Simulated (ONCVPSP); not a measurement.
# Pseudopotential generation for francium (Fr): ONCV, PBEsol, scalar-relativistic.

The input file (ONCVPSP 4.0.1):

```
# ATOM AND REFERENCE CONFIGURATION
# atsym  z   nc   nv     iexc    psfile
  Fr 87.00   13    3  -116133      upf
#
#   n    l    f
    1    0    2.00
    2    0    2.00
    2    1    6.00
    3    0    2.00
    3    1    6.00
    3    2   10.00
    4    0    2.00
    4    1    6.00
    4    2   10.00
    4    3   14.00
    5    0    2.00
    5    1    6.00
    5    2   10.00
    6    0    2.00
    6    1    6.00
    7    0    1.00
#
# PSEUDOPOTENTIAL AND OPTIMIZATION
# lmax
    3
#
#   l,   rc,      ep,       ncon, nbas, qcut
    0    3.30    0.00    4    8    3.80
    1    2.10    0.00    4    9    3.40
    2    2.50    0.07    4    7    4.00
    3    3.60    0.31    4    9    3.50
#
# LOCAL POTENTIAL
# lloc, lpopt,  rc(5),   dvloc0
    4    5    2.10    6.00
#
# VANDERBILT-KLEINMAN-BYLANDER PROJECTORs
# l, nproj, debl
    0    2    2.60
    1    2    0.70
    2    2    2.70
    3    1    0.60
#
# MODEL CORE CHARGE
# icmod, fcfact, rcfact
    0    0.00    0.00
#
# LOG DERIVATIVE ANALYSIS
# epsh1, epsh2, depsh
   -3.00    5.00    0.02
#
# OUTPUT GRID
# rlmax, drl
    6.00    0.01
#
# TEST CONFIGURATIONS
# ncnf
    4
# nvcnf
#   n    l    f
    3
    6    0    2.00
    6    1    6.00
    7    0    0.00
#
    3
    6    0    2.00
    6    1    6.00
    7    0    0.50
#
    4
    6    0    2.00
    6    1    6.00
    7    0    0.00
    7    1    1.00
#
    3
    6    0    1.00
    6    1    6.00
    7    0    1.00
#
```

Command:

```bash
oncvpsp.x < Fr.dat > Fr.out
```

The program printed (shortened: citation, most of the input echo, consistency checks and plot data are left out):

```
ONCVPSP  (Optimized Norm-Conservinng Vanderbilt PSeudopotential)
scalar-relativistic version 4.0.1

#   n    l    f        energy (Ha)
    1    0    2.00    -3.7258929E+03
    2    0    2.00    -6.8161316E+02
    2    1    6.00    -5.7597133E+02
    3    0    2.00    -1.6812709E+02
    3    1    6.00    -1.3837012E+02
    3    2   10.00    -1.1037925E+02
    4    0    2.00    -4.0662511E+01
    4    1    6.00    -3.0927027E+01
    4    2   10.00    -2.0402502E+01
    4    3   14.00    -8.9750435E+00
    5    0    2.00    -8.1506278E+00
    5    1    6.00    -5.2736654E+00
    5    2   10.00    -2.1173089E+00
    6    0    2.00    -1.0485650E+00
    6    1    6.00    -4.4997080E-01
    7    0    1.00    -7.9745428E-02

Reference configufation results
  iterations    26
  all-electron total energy (Ha)   -2.42524199D+04

Begin loop to  construct optimized pseudo wave functions
and semi-local pseudopoentials for all angular momenta

Calculating optimized projector #   1

 for l=   0

    Fraction of norm inside rc  0.985038
    Optimizing pswf for qcut=   3.80 a_B^-1,  ecut=   7.23 Ha
    Residual kinetic energy error=  4.58D-07 Ha

    Energy error per electron        Cutoff
         Ha          eV             Ha
         0.01000     0.27211        1.50
         0.00100     0.02721        3.39
         0.00010     0.00272        5.01
         0.00001     0.00027        6.17

Calculating optimized projector #   2

 for l=   0

    Fraction of norm inside rc  0.103081
    Optimizing pswf for qcut=   3.80 a_B^-1,  ecut=   7.23 Ha
    Residual kinetic energy error=  1.84D-06 Ha

    Energy error per electron        Cutoff
         Ha          eV             Ha
         0.01000     0.27211        1.20
         0.00100     0.02721        3.28
         0.00010     0.00272        5.15
         0.00001     0.00027        6.60

   Wellstate for l =  1  n =  7
     eigenvalue =   0.2500
     asymptotic potential =   0.7500
     half-point radius =  5.8960

Calculating optimized projector #   1

 for l=   1

    Fraction of norm inside rc  0.470561
    Optimizing pswf for qcut=   3.39 a_B^-1,  ecut=   5.76 Ha
    Residual kinetic energy error=  5.00D-03 Ha

    Energy error per electron        Cutoff
         Ha          eV             Ha
         0.01000     0.27211        4.00
         0.00100     0.02721       22.49
         0.00010     0.00272       58.10
         0.00001     0.00027       67.92

Calculating optimized projector #   2

 for l=   1

    Fraction of norm inside rc  0.119631
    Optimizing pswf for qcut=   3.39 a_B^-1,  ecut=   5.76 Ha
    Residual kinetic energy error=  2.80D-03 Ha

    Energy error per electron        Cutoff
         Ha          eV             Ha
         0.01000     0.27211        2.65
         0.00100     0.02721        7.73
         0.00010     0.00272       40.41
         0.00001     0.00027       78.25

   Wellstate for l =  2  n =  6
     eigenvalue =   0.0700
     asymptotic potential =   0.5700
     half-point radius =  6.3250

   Wellstate for l =  2  n =  8
     eigenvalue =   2.7700
     asymptotic potential =   3.2700
     half-point radius =  4.1094

Calculating optimized projector #   1

 for l=   2

    Fraction of norm inside rc  0.205266
    Optimizing pswf for qcut=   4.01 a_B^-1,  ecut=   8.02 Ha
    Residual kinetic energy error=  1.67D-05 Ha

    Energy error per electron        Cutoff
         Ha          eV             Ha
         0.01000     0.27211        1.94
         0.00100     0.02721        2.77
         0.00010     0.00272        3.95
         0.00001     0.00027       17.21

Calculating optimized projector #   2

 for l=   2

    Fraction of norm inside rc  0.168658
    Optimizing pswf for qcut=   4.01 a_B^-1,  ecut=   8.02 Ha
    Residual kinetic energy error=  4.20D-03 Ha

    Energy error per electron        Cutoff
         Ha          eV             Ha
         0.01000     0.27211        6.41
         0.00100     0.02721       28.93
         0.00010     0.00272       37.47
         0.00001     0.00027       48.77

   Wellstate for l =  3  n =  6
     eigenvalue =   0.3100
     asymptotic potential =   0.8100
     half-point radius = 10.6263

Calculating optimized projector #   1

 for l=   3

    Fraction of norm inside rc  0.504221
    Optimizing pswf for qcut=   3.50 a_B^-1,  ecut=   6.12 Ha
    Residual kinetic energy error=  1.06D-03 Ha

    Energy error per electron        Cutoff
         Ha          eV             Ha
         0.01000     0.27211        4.89
         0.00100     0.02721        6.30
         0.00010     0.00272       23.84
         0.00001     0.00027       28.58

Construct Vanderbilt / Kleinmman-Bylander projectors

B matrix Hermiticity error, ll=   0
   1   2    5.3075E-05

  Orthonormal projector coefficients -1.8000E+00  4.7854E-01

B matrix Hermiticity error, ll=   1
   1   2    5.1277E-05

  Orthonormal projector coefficients  6.2165E+00 -1.1334E+00

B matrix Hermiticity error, ll=   2
   1   2   -1.4925E-04

  Orthonormal projector coefficients -3.0914E+00  7.6866E-01

Pseudoatom total energy  -19.403867

Diagnostic tests using Vanderbilt-Kleinman-Bylander pseudopotentials
  1 or more projectors used as specified by nproj input data

   l    rcore       rmatch      e in        delta e   norm test  slope test

   0   3.3050194   3.4053669  -1.0485650   0.0000003   1.0001129   1.0001053
   0   3.3050194   3.4053669  -0.0797454   0.0000002   1.0000091   1.0000071

   1   2.1102089   2.1742794  -0.4499708  -0.0000017   1.0000629   1.0000821
   1   2.1102089   2.1742794   0.2500292   0.0000017   1.0001732   1.0001732

   2   2.5099605   2.5861684   0.0700000   0.0000029   1.0000442   1.0000442
   2   2.5099605   2.5861684   2.7700000   0.0000289   1.0001516   1.0001516

   3   3.6152948   3.7250630   0.3100000   0.0000003   1.0000019   1.0000019

 Testing for bound ghosts
   n   l    E NL Schr. Eq   E Basis Diag.   E Cutoff

   1   0       -1.048565       -1.048521     24.32
   2   0       -0.079745       -0.071722     24.32

   2   1       -0.449973       -0.449024     88.50

   3   2       -0.007591        0.034163     40.62

 Testing for highly-localized positive-energy ghosts
       l    <radius>/rc     E Basis Diag.   E Cutoff

Test configuration 0

   n   l     f        eae           eps        diff
   1   0  2.0000-3725.89292583
   2   0  2.0000 -681.61315925
   2   1  6.0000 -575.97132875
   3   0  2.0000 -168.12708931
   3   1  6.0000 -138.37012183
   3   2 10.0000 -110.37925153
   4   0  2.0000  -40.66251118
   4   1  6.0000  -30.92702658
   4   2 10.0000  -20.40250219
   4   3 14.0000   -8.97504346
   5   0  2.0000   -8.15062782
   5   1  6.0000   -5.27366543
   5   2 10.0000   -2.11730889
   6   0  2.0000   -1.04856500   -1.04856468    3.22D-07
   6   1  6.0000   -0.44997080   -0.44997252   -1.71D-06
   7   0  1.0000   -0.07974543   -0.07974527    1.59D-07

    Total energies and differences
      AE_ref= -2.42524199D+04  AE_tst= -2.42524199D+04  dif=  0.00D+00
      PS_ref= -1.94038669D+01  PS_tst= -1.94038669D+01  dif= -8.53D-14
      PSP excitation error=  8.53D-14

Test configuration 1

   n   l     f        eae           eps        diff
   1   0  2.0000-3726.08800031
   2   0  2.0000 -681.80819298
   2   1  6.0000 -576.16634395
   3   0  2.0000 -168.32215060
   3   1  6.0000 -138.56517940
   3   2 10.0000 -110.57431086
   4   0  2.0000  -40.85754523
   4   1  6.0000  -31.12204959
   4   2 10.0000  -20.59751623
   4   3 14.0000   -9.17005460
   5   0  2.0000   -8.34547495
   5   1  6.0000   -5.46841937
   5   2 10.0000   -2.31187002
   6   0  2.0000   -1.24264738   -1.24321271   -5.65D-04
   6   1  6.0000   -0.64120160   -0.64122879   -2.72D-05

    Total energies and differences
      AE_ref= -2.42524199D+04  AE_tst= -2.42522740D+04  dif=  1.46D-01
      PS_ref= -1.94038669D+01  PS_tst= -1.92579219D+01  dif=  1.46D-01
      PSP excitation error= -1.26D-05

Test configuration 2

   n   l     f        eae           eps        diff
   1   0  2.0000-3725.98442620
   2   0  2.0000 -681.70464425
   2   1  6.0000 -576.06280693
   3   0  2.0000 -168.21858461
   3   1  6.0000 -138.46161576
   3   2 10.0000 -110.47074608
   4   0  2.0000  -40.75399664
   4   1  6.0000  -31.01850798
   4   2 10.0000  -20.49398029
   4   3 14.0000   -9.06652049
   5   0  2.0000   -8.24204451
   5   1  6.0000   -5.36504755
   5   2 10.0000   -2.20861867
   6   0  2.0000   -1.13973534   -1.13994404   -2.09D-04
   6   1  6.0000   -0.54016417   -0.54017127   -7.10D-06
   7   0  0.5000   -0.14481288   -0.14481648   -3.60D-06

    Total energies and differences
      AE_ref= -2.42524199D+04  AE_tst= -2.42523640D+04  dif=  5.59D-02
      PS_ref= -1.94038669D+01  PS_tst= -1.93479745D+01  dif=  5.59D-02
      PSP excitation error= -4.63D-06

Test configuration 3

   n   l     f        eae           eps        diff
   1   0  2.0000-3725.94870823
   2   0  2.0000 -681.66897305
   2   1  6.0000 -576.02711869
   3   0  2.0000 -168.18297198
   3   1  6.0000 -138.42600092
   3   2 10.0000 -110.43513146
   4   0  2.0000  -40.71840415
   4   1  6.0000  -30.98291355
   4   2 10.0000  -20.45838510
   4   3 14.0000   -9.03092764
   5   0  2.0000   -8.20644821
   5   1  6.0000   -5.32942748
   5   2 10.0000   -2.17296827
   6   0  2.0000   -1.10429466   -1.10478463   -4.90D-04
   6   1  6.0000   -0.50375069   -0.50378302   -3.23D-05
   7   1  1.0000   -0.04619898   -0.04619917   -1.98D-07

    Total energies and differences
      AE_ref= -2.42524199D+04  AE_tst= -2.42523614D+04  dif=  5.85D-02
      PS_ref= -1.94038669D+01  PS_tst= -1.93453383D+01  dif=  5.85D-02
      PSP excitation error=  2.38D-06

Test configuration 4

   n   l     f        eae           eps        diff
   1   0  2.0000-3726.31994049
   2   0  2.0000 -682.03740871
   2   1  6.0000 -576.39549505
   3   0  2.0000 -168.55105863
   3   1  6.0000 -138.79405551
   3   2 10.0000 -110.80313122
   4   0  2.0000  -41.08568618
   4   1  6.0000  -31.34998989
   4   2 10.0000  -20.82524473
   4   3 14.0000   -9.39766153
   5   0  2.0000   -8.56932439
   5   1  6.0000   -5.69046232
   5   2 10.0000   -2.52745868
   6   0  1.0000   -1.41464438   -1.43467755   -2.00D-02
   6   1  6.0000   -0.78233360   -0.78543144   -3.10D-03
   7   0  1.0000   -0.27834725   -0.27931520   -9.68D-04

    Total energies and differences
      AE_ref= -2.42524199D+04  AE_tst= -2.42511929D+04  dif=  1.23D+00
      PS_ref= -1.94038669D+01  PS_tst= -1.81667538D+01  dif=  1.24D+00
      PSP excitation error= -1.00D-02
```

The run took about 5.6 s on one core of a shared server CPU.
